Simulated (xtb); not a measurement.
C2H2ClF, SMILES C=C(F)Cl. All values are semi-empirical tight-binding results from xtb (GFN2-xTB unless named), good for trends rather than for accurate numbers. The structure is a stationary point at GFN2-xTB.

Optimised geometry:

```xyz
6

C      1.0593    -1.2628     0.0000
C      0.0250    -0.4474     0.0000
F     -1.2341    -0.8970     0.0000
Cl     0.0959     1.2674     0.0000
H      2.0621    -0.8844     0.0000
H      0.9084    -2.3267     0.0000
```

Computed properties:
- point group as xtb finds it: Cs
- orbital gap: 4.89 eV
- dipole moment: 1.83 D
- zero-point energy: 21.2 kcal/mol
- G − E(el) at 298.15 K (modified RRHO): 4.1 kcal/mol
- static polarisability (D4 model): 40.7 bohr³
- solvation energy, GFN2-xTB/ALPB(water): -1.7 kcal/mol
- solvation energy, GFN2-xTB/ALPB(hexane): -2.6 kcal/mol

Computed atomic charges and the Wiberg bond orders between heavy atoms:
charges (e) C1 -0.13, C2 0.25, F3 -0.18, Cl4 -0.12, H5 0.09, H6 0.10. Bond orders C1–C2 1.86, C2–F3 0.99, C2–Cl4 1.00.
